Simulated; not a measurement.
All-electron atom: Fm I in [Rn] 5f(up 6.25, down 5.75) 7s2 (fractional occupations, a model configuration).

Method: scalar-relativistic Kohn-Sham, LDA (Slater exchange, Perdew-Wang correlation), spin-polarised, spherical densities, finite nucleus; Fermi nuclear charge, rms radius 5.89 fm (estimated from 0.836 A^(1/3) + 0.57 fm); computed with a radial shooting solver on a logarithmic mesh with Libxc functionals.

Energy parts (eV):
total: -943585.63
kinetic: 1152425.38
electron-nucleus: -2428806.17
Hartree: 347325.35
exchange-correlation: -14530.19

Orbitals (lengths in bohr, moments of r in powers of bohr; r(max) is where P^2 peaks; r(90%) holds 90 % of the orbital's charge):
| orbital | occ. | eigenvalue (eV) | <r^4> | r(max) | <1/r> | r(90%) |
|---|---|---|---|---|---|---|
| 1s up | 1 | -142456.9 | 1.242e-07 | 0.006927 | 143.6 | 0.0225 |
| 1s down | 1 | -142456.9 | 1.242e-07 | 0.006927 | 143.6 | 0.0225 |
| 2s up | 1 | -27529.42 | 0.00001627 | 0.04228 | 33.92 | 0.0790 |
| 2s down | 1 | -27529.42 | 0.00001627 | 0.04228 | 33.92 | 0.0790 |
| 2p up | 3 | -22141.46 | 0.00001626 | 0.03708 | 26.91 | 0.0789 |
| 2p down | 3 | -22141.45 | 0.00001626 | 0.03708 | 26.91 | 0.0789 |
| 3s up | 1 | -7130.116 | 0.0005721 | 0.1204 | 12.39 | 0.192 |
| 3s down | 1 | -7130.047 | 0.0005721 | 0.1204 | 12.39 | 0.192 |
| 3p up | 3 | -5662.547 | 0.0007316 | 0.1253 | 10.45 | 0.204 |
| 3p down | 3 | -5662.474 | 0.0007316 | 0.1253 | 10.45 | 0.204 |
| 3d up | 5 | -4546.820 | 0.0005721 | 0.1029 | 9.592 | 0.193 |
| 3d down | 5 | -4546.761 | 0.0005721 | 0.1029 | 9.592 | 0.193 |
| 4s up | 1 | -1899.417 | 0.01109 | 0.2670 | 5.434 | 0.400 |
| 4s down | 1 | -1899.366 | 0.01109 | 0.2670 | 5.434 | 0.400 |
| 4p up | 3 | -1421.593 | 0.01615 | 0.2896 | 4.664 | 0.440 |
| 4p down | 3 | -1421.546 | 0.01615 | 0.2896 | 4.664 | 0.440 |
| 4d up | 5 | -996.8663 | 0.01981 | 0.2920 | 4.207 | 0.465 |
| 4d down | 5 | -996.8142 | 0.01981 | 0.2920 | 4.207 | 0.465 |
| 4f up | 7 | -566.9821 | 0.02009 | 0.2494 | 3.869 | 0.467 |
| 4f down | 7 | -566.9101 | 0.02009 | 0.2494 | 3.869 | 0.467 |
| 5s up | 1 | -436.1373 | 0.1796 | 0.5427 | 2.521 | 0.798 |
| 5s down | 1 | -435.9273 | 0.1795 | 0.5426 | 2.522 | 0.798 |
| 5p up | 3 | -282.2813 | 0.3064 | 0.6081 | 2.139 | 0.913 |
| 5p down | 3 | -282.0248 | 0.3063 | 0.6080 | 2.140 | 0.913 |
| 5d up | 5 | -136.7075 | 0.5925 | 0.6780 | 1.795 | 1.08 |
| 5d down | 5 | -136.4195 | 0.5925 | 0.6779 | 1.796 | 1.08 |
| 5f up | 6.25 | -5.3009 | 6.573 | 0.8255 | 1.209 | 1.82 |
| 5f down | 5.75 | -5.0357 | 6.796 | 0.8256 | 1.206 | 1.83 |
| 6s up | 1 | -60.2074 | 4.465 | 1.139 | 1.062 | 1.78 |
| 6s down | 1 | -59.9645 | 4.479 | 1.139 | 1.061 | 1.79 |
| 6p up | 3 | -25.2450 | 13.40 | 1.395 | 0.8039 | 2.35 |
| 6p down | 3 | -25.0769 | 13.50 | 1.396 | 0.8025 | 2.35 |
| 7s up | 1 | -4.2560 | 437.0 | 3.158 | 0.3283 | 5.65 |
| 7s down | 1 | -4.2355 | 441.0 | 3.165 | 0.3275 | 5.67 |

The highest occupied level is 7s down at -4.235 eV. The electron density at the nucleus is 1.362e+07 e/bohr^3 (large components only). Spin moment in Bohr magnetons: 0.5. The density falls to 0.001 e/bohr^3 at r = 4.99 bohr. The spin density at the nucleus is -0.052 e/bohr^3 (1s 0.003, 2s -0.493, 3s -2.068, 4s 1.460, 5s -6.996, 6s 6.358, 7s 1.684). Summed over all electrons, <r^2> = 86.94 bohr^2, which gives a Langevin (diamagnetic) susceptibility term of -68.9 x 10^-6 cm^3/mol.

Run time: the run behind this took 0.39 s (wall time) on one thread (processor not recorded).
